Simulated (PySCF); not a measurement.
## Electron correlation in Bk⁶⁹⁺ (berkelium, charge +69)

Starting occupation: [Ar] 3d10. Calculation: PySCF 2.14, in an uncontracted even-tempered set (17 s from 8.6 bohr⁻², ratio 2.6; 15 p from 11 bohr⁻², ratio 2.6; 10 d from 11 bohr⁻², ratio 2.6; 5 f from 12 bohr⁻², ratio 2.8); X2C-1e with screened-nucleus spin-orbit coupling, Gaussian nucleus. Frozen: [Ar]; 10 electrons correlated; the 94 highest virtual spinors left out.

MP2 pair energies summed by pair of shells (mhartree):

```tsv
pair	energy	share (%)
3d3/2-3d5/2	-192.04	49.5
3d5/2-3d5/2	-136.44	35.2
3d3/2-3d3/2	-59.26	15.3
```

Total MP2 correlation energy: -387.74 mhartree.

The virtual space was cut to 70 spinors, which keep -383.15 of the -387.74 mhartree of MP2 correlation.

```
  level  correlation energy (mhartree)
   CCSD                        -380.60
    (T)                          -0.08
CCSD(T)                        -380.68
```

Diagnostics: T1 = 2.7e-05, largest double amplitude 0.003.

Cost of the coupled-cluster step: 27 s of wall time on 1 thread of AMD EPYC 9R45 96-Core Processor (shared host), for 10 occupied and 70 virtual spinors.

Iterations:

```
Init t2, MP2 energy = -0.383148843294772
CCSD nocc = 10, nmo = 80
Init t2, MP2 energy = -0.383148843294772
Init E_corr(GCCSD) = -0.383148843294772
cycle = 1  E_corr(GCCSD) = -0.380563778783214  dE = 0.00258506451  norm(t1,t2) = 0.000290344
cycle = 2  E_corr(GCCSD) = -0.380601394550895  dE = -3.76157677e-05  norm(t1,t2) = 5.04182e-06
cycle = 3  E_corr(GCCSD) = -0.380601314415775  dE = 8.01351199e-08  norm(t1,t2) = 1.47548e-07
cycle = 4  E_corr(GCCSD) = -0.380601320550659  dE = -6.13488388e-09  norm(t1,t2) = 3.57846e-09
GCCSD converged
E(GCCSD) = -27698.44770378144  E_corr = -0.3806013205506586
```

At this charge the one-electron X2C treatment keeps the bare 1/r₁₂, with no two-electron picture change or Breit term. The effect here is smaller than on the frozen 1s shell.
